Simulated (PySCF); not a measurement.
PBE on Po⁻ (polonium, charge -1), [Xe] 4f14 5d10 6s2 6p5, 2P determinant. Calculation: PySCF 2.14, in aug-cc-pVTZ-DK3 (9s8p6d3f, 84 functions); the spin-free X2C one-electron Hamiltonian (Gaussian nucleus).

```
cycle= 1 E= -22195.8042591985  delta_E= -0.014  |g|= 0.0155  |ddm|= 0.544
cycle= 2 E= -22195.8043536967  delta_E= -9.45e-05  |g|= 0.00612  |ddm|= 0.0564
cycle= 3 E= -22195.8043636576  delta_E= -9.96e-06  |g|= 0.00698  |ddm|= 0.0283
cycle= 4 E= -22195.8043941344  delta_E= -3.05e-05  |g|= 0.000439  |ddm|= 0.0114
cycle= 5 E= -22195.8043944015  delta_E= -2.67e-07  |g|= 0.000154  |ddm|= 0.00236
cycle= 6 E= -22195.8043944337  delta_E= -3.21e-08  |g|= 1.07e-05  |ddm|= 0.000555
cycle= 7 E= -22195.8043944338  delta_E= -1.35e-10  |g|= 9.45e-07  |ddm|= 6.09e-05
converged SCF energy = -22195.8043944338  <S^2> = 0.75344575  2S+1 = 2.0034428
```

Highest occupied orbital energy: 0.732 eV; ⟨L²⟩ = 2.03; populations by l: s 12.00, p 29.00, d 30.00, f 14.00.

(1) Can this result be used?

Results:

(1) With care. Self-consistency was reached. Spin-orbit coupling, absent here, splits the open shell strongly. At PBE the highest occupied level has a positive energy, so only the finite basis holds that electron; in a semilocal or global hybrid functional this comes from self-interaction and does not mean that the real anion is unbound.

Timing: the PySCF run behind this took 5.2 s (wall time) on one thread of Arm Neoverse V2. The host was shared, so the time is rough. Work shared with other runs, such as the integrals, isn't counted.
